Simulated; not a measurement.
`C=[N][SnH2][CH3]` + `N=CO` → `[CH3][SnH2][O]C=N` + `C=N`  (ligand exchange at the Sn–N bond)

Program: an electronic-structure code. Geometries: PBE0-D4/def2-TZVP. ΔE: electronic, gas phase. CCSD(T)/CBS adds triple-zeta CCSD(T) − MP2 to the extrapolated MP2 energy (def2 sets, frozen cores). This one scheme is used for every species. def2 core potentials past Kr. For Sn outer-core shells are correlated without core-valence functions, which leaves a few kJ/mol of doubt a bond. One conformer a species, not always the lowest.

| species | SCS-MP2/def2-TZVPP energy (Eh) |
| --- | --- |
| `C=[N][SnH2][CH3]` | -348.47517 |
| `N=CO` | -169.58345 |
| `[CH3][SnH2][O]C=N` | -423.62563 |
| `C=N` | -94.44217 |

(1) Work out ΔE.

Largest T1 diagnostic among the species: 0.014.

## Answers

(1) ΔE = (-423.62563) + (-94.44217) − (-348.47517) − (-169.58345) = -0.00918 Eh = -0.25 eV. CCSD(T)/CBS gives -0.28 eV.

The D4 term adds −0.03 eV with B3LYP and −0.02 eV with PBE0; it sums over pairs of atoms, weighted by their polarisabilities, and B3LYP, whose exchange is more repulsive, gets the larger term.

B3LYP here is the variant with VWN-RPA as its local correlation; programs differ in this.

Wall-clock times of runs on species here (5 to 12 atoms): PBE0-D4/def2-TZVPP single point (4 runs), 0.8 to 6.5 s each; CCSD(T)/def2-TZVPP single point (4 runs), 2.5 s to 9.4 min each. They ran on 2 to 4 threads of AMD EPYC or Arm Neoverse V2 (where recorded). Some hosts were shared, so the times are rough. The program was a development build.
